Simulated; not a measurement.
`[NH2][Sn][N]([SiH3])[SiH3]` + CH₃OH → `C[O][Sn][NH2]` + `[SiH3]N[SiH3]`  (ligand exchange at the Sn–N bond)

Program: an electronic-structure code. Geometries: PBE0-D4/def2-TZVP. ΔE: electronic, gas phase. CCSD(T)/CBS is the MP2 limit (def2-TZVPP, def2-QZVPP) plus CCSD(T) − MP2 in def2-TZVPP, frozen cores. This one scheme is used for every species. Functionals use def2-TZVPP. Elements past krypton have def2 core potentials. For Sn outer-core shells are correlated without core-valence functions, which leaves a few kJ/mol of doubt a bond. One conformer a species, not always the lowest.

CCSD(T)/CBS gives -5.1 kJ/mol.

(1) Another level gave -9.3 kJ/mol. Which?
A. HF/def2-TZVPP
B. MP2/def2-TZVPP
C. BLYP-D4/def2-TZVPP
D. r2SCAN0-D4/def2-TZVPP

Largest T1 diagnostic among the species: 0.017.

Results:

(1) D. r2SCAN0-D4 -9.3, MP2/def2-TZVPP -1.1, BLYP-D4 -14.4, HF/def2-TZVPP -22.7 kJ/mol.

From r2SCAN to r2SCAN0 (25 % exact exchange), in def2-TZVPP and without D4, ΔE moves by +3.0 kJ/mol. In def2-TZVPP, CCSD(T) changes the Hartree–Fock value by +18.7 kJ/mol (the triples alone add +3.0 kJ/mol) and MP2 changes it by +21.6 kJ/mol. The D4 term adds +12.6 kJ/mol with B3LYP and +7.0 kJ/mol with PBE0; it sums over pairs of atoms, weighted by their polarisabilities, and B3LYP, whose exchange is more repulsive, gets the larger term.

B3LYP here is the variant with VWN-RPA as its local correlation; programs differ in this.

CCSD(T)/CBS has its own doubt, a few kJ/mol and more with outer-core shells, so smaller differences from it don't rank the levels.

Wall times of runs on species here (6 to 13 atoms): BLYP-D4/def2-TZVPP single point (4 runs), 1.2 to 3.5 s each; PBE0-D4/def2-TZVP vibrational analysis (4 runs), 29 s to 2.9 min each. They ran on 2 to 4 threads of Intel Xeon 6975P-C (where recorded). Some hosts were shared, so the times are rough. The program was a development build.
